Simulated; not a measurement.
Relative stability

The two ends of one reaction step of C2H6F2Si, closed shell (PBE0-D4/def2-TZVP).

A:

```xyz
11
angstrom
Si -1.5591 0.8884 -0.2973
C 1.6672 -0.2675 -0.0397
C 1.0052 -1.2097 0.6151
H -1.7148 0.1071 0.9419
F -2.9215 1.6658 -0.5556
F -1.3605 -0.1015 -1.5236
H -0.4698 1.8803 -0.2880
H 2.2587 0.4789 0.4796
H 1.6478 -0.2095 -1.1227
H 1.0274 -1.2739 1.6977
H 0.4193 -1.9582 0.0926
```

B:

```xyz
11
angstrom
Si -0.9673 0.8761 -0.5945
C 0.6735 0.1490 -0.1601
C 0.5743 -1.0351 0.8015
H 0.0876 -0.7531 1.7390
F -0.7811 2.0753 -1.6236
F -1.8663 -0.2196 -1.3198
H -1.7394 1.3854 0.5595
H 1.2888 0.9473 0.2706
H 1.1698 -0.1467 -1.0911
H 1.5630 -1.4249 1.0524
H -0.0031 -1.8535 0.3660
```

Computed with an electronic-structure code (basis: def2-TZVPP); correlated methods freeze the cores. B3LYP uses VWN-RPA correlation.

Task: Which structure is lower at CCSD(T), and by how much? (An estimate is asked for; the value comes from the calculation.)

Result: Computed: B, by 139.5 kJ/mol (electronic energy, against the other). By their contacts, A is a complex of SiH₂F₂ ([F][SiH2][F]) + C₂H₄ (C=C) and B is C₂H₆F₂Si (CC[SiH](F)F).

All methods give the same order:

| method | E(B) − E(A) (kJ/mol) |
| --- | --- |
| SPW92 | -178.2 |
| PBE-D4 | -149.7 |
| BLYP-D4 | -124.3 |
| r2SCAN-D4 | -152.6 |
| B97M-V | -148.7 |
| PBE0-D4 | -159.9 |
| B3LYP-D4 | -135.2 |
| r2SCAN0-D4 | -159.9 |
| BHLYP-D4 | -143.7 |
| CAM-B3LYP-D4 | -144.3 |
| wB97X-V | -153.5 |
| wB97M-V | -146.9 |
| B2PLYP | -137.7 |
| PBE-QIDH | -163.1 |
| RPA on PBE | -132.5 |
| HF | -124.9 |
| MP2 | -149.2 |
| CCSD | -140.5 |
| CCSD(T) | -139.5 |

The T1 diagnostic stays at or below 0.012.

Labels in which every atom is bracketed show which atoms are joined, not bond orders.

For scale, one of the runs: CCSD(T)/def2-TZVPP, 250 basis functions, launched by `dft run in.yaml --threads 8 --pin off --events-out ev --progress --plain --max-ram 19148MiB`. The run took 97 s on 8 CPU threads of an Arm Neoverse V1 (shared host), with 5.6 GiB of host memory at its peak.
